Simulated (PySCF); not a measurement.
Molecule: SMILES [BH3-][N+]#CCC#N, C3H5BN2.

Bonds (- single, = double, # triple, : aromatic): B1-N2 1.525 Å, N2#C3 1.150 Å, C3-C4 1.457 Å, C4-C5 1.462 Å, C5#N6 1.155 Å. B1 carries H7, H8, H9; C4 carries H10, H11. Formal charges: B1 -1, N2 +1.

Spin–spin couplings on one PBE0-D3(BJ)/def2-SVP geometry, PySCF, gas phase, non-relativistic, equivalent pairs averaged (spin–dipole term only in couplings to heteroatoms); isotopes $^{13}$C, $^{1}$H, $^{11}$B, $^{15}$N; functional B3LYP.

**Question.** How do the couplings (Hz) change with the basis set? Times are CPU seconds on shared hosts with different chips, so compare them loosely. Far from the basis limit: pcJ-0, 6-31G*, def2-TZVP, cc-pVTZ.

**Answer.** 
```tsv
basis set	functions	$^{1}J$(C4,H10)	$^{1}J$(B1,H7)	$^{1}J$(C3,C4)	$^{1}J$(C4,C5)	$^{1}J$(N2,C3)	$^{1}J$(C5,N6)	$^{1}J$(B1,N2)	core-s
pcJ-0	93	130.1	105.7	68.9	57.6	-37.8	6.3	-4.2	9.3
6-31G*	94	167.2	126.5	95.5	82.8	-39.4	-18.5	-15.3	8.8
pcJ-1	212	148.2	116.3	85.4	75.5	-55.1	-17.5	-8.4	18
def2-TZVP	216	140.1	110.3	82.9	72.6	-52.6	-13.4	-8.3	32
cc-pVTZ	250	127.7	108.7	65.5	63.0	-76.8	-45.2	-5.8	41
```

The Fermi-contact term samples the wavefunction at the nucleus, which is why sets with added tight s functions (names with J) are made for couplings.

Hardware for the timed runs behind this: one thread of Arm Neoverse V2 (where recorded). Some machines were shared with other jobs.
